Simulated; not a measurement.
Species: Dy2+. Configuration: [Xe] 4f10.

Calculated with a radial shooting solver on a logarithmic mesh with Libxc functionals: scalar-relativistic Kohn-Sham, TASK exchange with Perdew-Wang LDA correlation, spin-unpolarised, spherical densities, finite nucleus; meta-GGA in the generalised Kohn-Sham scheme; Fermi nuclear charge, rms radius 5.2218 fm.

Energy parts (eV):
| part | energy |
|---|---|
| total | -330749.54 |
| kinetic | 356745.45 |
| electron-nucleus | -808612.60 |
| Hartree | 128217.37 |
| exchange-correlation | -7099.76 |

Orbitals (lengths in bohr, moments of r in powers of bohr; r(max) is where P^2 peaks):
orbital  occ.  eigenvalue (eV)   r(max)   <1/r>      <r>
1s          2        -53746.85  0.01338   74.52  0.02113
2s          2        -8990.757  0.07606   17.33  0.08984
2p          6        -7978.185  0.06169   16.09  0.07951
3s          2        -2020.919   0.2155   6.384   0.2346
3p          6        -1708.918   0.2117   5.982   0.2335
3d         10        -1306.440   0.1730   5.667   0.2122
4s          2        -415.3387   0.4949   2.684   0.5315
4p          6        -311.9669   0.5167   2.462   0.5631
4d         10        -170.2692   0.5353   2.169   0.6115
5s          2         -65.8575    1.164   1.016    1.308
5p          6         -40.9649    1.324  0.8584    1.520
4f         10         -16.0421   0.5400   1.569   0.8539

The highest occupied level is 4f at -16.042 eV. Summed over all electrons, <r^2> = 37.63 bohr^2, which gives a Langevin (diamagnetic) susceptibility term of -29.8 x 10^-6 cm^3/mol. The density falls to 0.001 e/bohr^3 at r = 3.33 bohr.

Run time: the calculation behind this took 0.18 s of wall time on one thread (processor not recorded).
